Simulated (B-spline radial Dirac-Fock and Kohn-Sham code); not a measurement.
# Form factor and incoherent scattering function of Co⁴⁺

System: the Co⁴⁺ ion, configuration [Ar] 3d5, inside a Watson sphere of charge -4 and radius 1.6 Å (a model of the Madelung potential; inside it an electron's potential energy is raised by 36.0 eV).

These are calculated numbers from a radial finite-basis atomic code; the model is Dirac-Fock densities. f₀ is the Fourier transform of the spherical electron density, S the Waller-Hartree incoherent function, and s = sin θ/λ.

```csv
s (Å⁻¹),f₀,S
0,23.000,0.000
0.05,22.800,0.207
0.1,22.219,0.795
0.15,21.310,1.682
0.2,20.149,2.762
0.25,18.822,3.933
0.3,17.417,5.117
0.35,16.006,6.263
0.4,14.650,7.345
0.45,13.388,8.351
0.5,12.247,9.279
0.6,10.360,10.912
0.7,8.970,12.273
0.8,7.979,13.396
0.9,7.271,14.322
1,6.745,15.095
1.1,6.324,15.754
1.2,5.956,16.332
1.4,5.280,17.319
1.6,4.626,18.147
1.8,4.002,18.843
2,3.437,19.421
2.5,2.373,20.445
3,1.766,21.065
3.5,1.442,21.474
4,1.258,21.777
5,1.033,22.217
6,0.853,22.512
```

f₀ starts at the number of electrons, 23, and has fallen to half at s ≈ 0.54 Å⁻¹. The sum of ⟨r²⟩ over the electrons is 10.94 bohr².
